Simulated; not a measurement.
Reaction (formal exchange of groups at the Se–Si bond): `O[Si]1([SeH])CN1` + `[SiH3]CS` → `SC[SiH2][SeH]` + `O[SiH]1CN1`

Isolated molecules relaxed with PBE0-D4/def2-TZVP; ΔE leaves out vibrations. CCSD(T)/CBS is the MP2 limit (def2-TZVPP, def2-QZVPP) plus CCSD(T) − MP2 in def2-TZVPP, frozen cores. Functionals use def2-TZVPP. For Se outer-core shells are correlated without core-valence functions, which leaves a few kJ/mol of doubt a bond. Scalar relativity is left out up to krypton. One conformer a species, not always the lowest.

```tsv
level	ΔE (kJ/mol)
PBE0-D4	-0.3
PBE	0.6
PBE0	-0.4
HF/def2-TZVPP	-2.2
SCS-MP2/def2-TZVPP	-0.9
CCSD/def2-TZVPP	-0.6
CCSD(T)/def2-TZVPP	0.2
MP2/CBS(def2)	-3.4
```

Q: What does CCSD(T)/CBS give? (Estimate.)

A: the program gave: -2.5 kJ/mol. The listed levels differ from it by 2.2, 3.1, 2.1, 0.3, 1.6, 1.9, 2.7, -0.9 kJ/mol.

Largest T1 diagnostic among the species: 0.012.

CCSD(T)/CBS has its own doubt, a few kJ/mol and more with outer-core shells, so smaller differences from it don't rank the levels.

Wall-clock times of runs on species here (9 to 10 atoms): PBE0-D4/def2-TZVPP single point (4 runs), 2.4 to 4.3 s each; CCSD(T)/def2-TZVPP single point (4 runs), 47 s to 4.5 min each. They ran on 2 to 4 threads of Arm Neoverse V1 or Arm Neoverse V2. The hosts were shared with other jobs. The program was a development build.
